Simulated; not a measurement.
All-electron atom: Pu34+ in [Kr] 4d10 4f14 (the NIST ground configuration).

All-electron calculation, scalar-relativistic Kohn-Sham, LB94 model potential, spin-polarised, spherical densities, finite nucleus; Fermi nuclear charge, rms radius 5.8948 fm. Program: a radial shooting solver on a logarithmic mesh with Libxc functionals.

Energy parts (Ry):
| part | energy |
|---|---|
| kinetic | 69005.3815 |
| electron-nucleus | -142647.4001 |
| Hartree | 16549.7033 |
(The LB94 potential has no energy functional, so no total or exchange-correlation energy is given.)

Orbitals (lengths in bohr, moments of r in powers of bohr):
orbital,occ.,eigenvalue (Ry),<r^4>,<r>,<1/r>
1s,2,-9088.379,1.737e-07,0.01321,127.6
2s,2,-1779.708,0.00002346,0.05538,30.11
2p,6,-1482.806,0.00002177,0.05187,24.88
3s,2,-510.3112,0.0008207,0.1427,11.09
3p,6,-428.2083,0.0009892,0.1473,9.635
3d,10,-359.3102,0.0007616,0.1340,8.925
4s,2,-186.4051,0.01595,0.3066,4.884
4p,6,-159.3551,0.02183,0.3297,4.290
4d,10,-132.9840,0.02595,0.3386,3.904
4f,14,-105.5604,0.02515,0.3259,3.605

The highest occupied level is 4f at -1436.2 eV. For comparison, the ionisation energy in NIST's Atomic Spectra Database is 1340 eV (theoretical). In exact Kohn-Sham theory the highest level is minus the ionisation energy; the functional's error, spin-orbit coupling or QED terms that a run lacks, the filling of open shells and the uncertainty of a tabulated value can all part the two. The density falls to 0.001 e/bohr^3 at r = 1.07 bohr.

Beside tabulated values, note that scalar-relativistic runs lack spin-orbit coupling.

The calculation behind this took 0.46 s (wall time) on one thread (processor not recorded).
